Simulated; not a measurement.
The aim was a calculation of formamide (CH$_{3}$NO), singlet, geometry from GFN2-xTB with HF/def2-SV(P).

Here is a job for the program.
Input:
```yaml
crystal:
  periodic: [false, false, false]
  atoms:
    - {symbol: N, position_ang: [-1.05641616, 0.21385327, 0.11334147]}
    - {symbol: C, position_ang: [0.27617595, 0.30708658, -0.05688787]}
    - {symbol: O, position_ang: [1.03166666, -0.62674585, -0.07930566]}
    - {symbol: H, position_ang: [-1.46659335, -0.69896438, 0.23212765]}
    - {symbol: H, position_ang: [-1.23651004, 0.45509471, 0.11728615]}
    - {symbol: H, position_ang: [0.60784657, 1.35544742, -0.17623582]}
basis:
  gaussian:
    orbitals: def2-SV_P_.json
hamiltonian:
  xc: hf
```
The basis file holds def2-SV(P) in the JSON format of the Basis Set Exchange.

Output, abridged:

```
Functional definition: HF
511 factors; integrals over basis functions are off by at most 1.7e-3 eV
mean field evaluation 1: about -4486.8294 eV, gradient 5.5e1 eV
mean field evaluation 2: about -4486.8388 eV, gradient 5.5e1 eV
mean field evaluation 4: about -4492.9425 eV, gradient 3.5e0 eV
mean field evaluation 8: about -4492.9843 eV, gradient 3.5e-1 eV
mean field -4492.98540307 eV, -165.1141681080 hartree, gradient 9.3e-6 eV, S^2 0.000000; 0 other end points of the search recorded, 0 dependent functions left out
reference -4492.98540307 eV, -165.1141681080 hartree; 12, 12 occupied and 36, 36 virtual orbitals, 511 factors
Total energy: -4492.98540307 eV, -165.1141681080 hartree
```

Find the mistake and give the fix.

Two atoms were placed far too close. The run ends without an error, but with the wrong result: -165.11417 Eh against -168.79196 Eh for the correct input (3.68 Eh). Mend: move them back to a bonding distance.
```diff
-    - {symbol: H, position_ang: [-1.23651004, 0.45509471, 0.11728615]}
+    - {symbol: H, position_ang: [-1.65672911, 1.01799139, 0.12649041]}
```
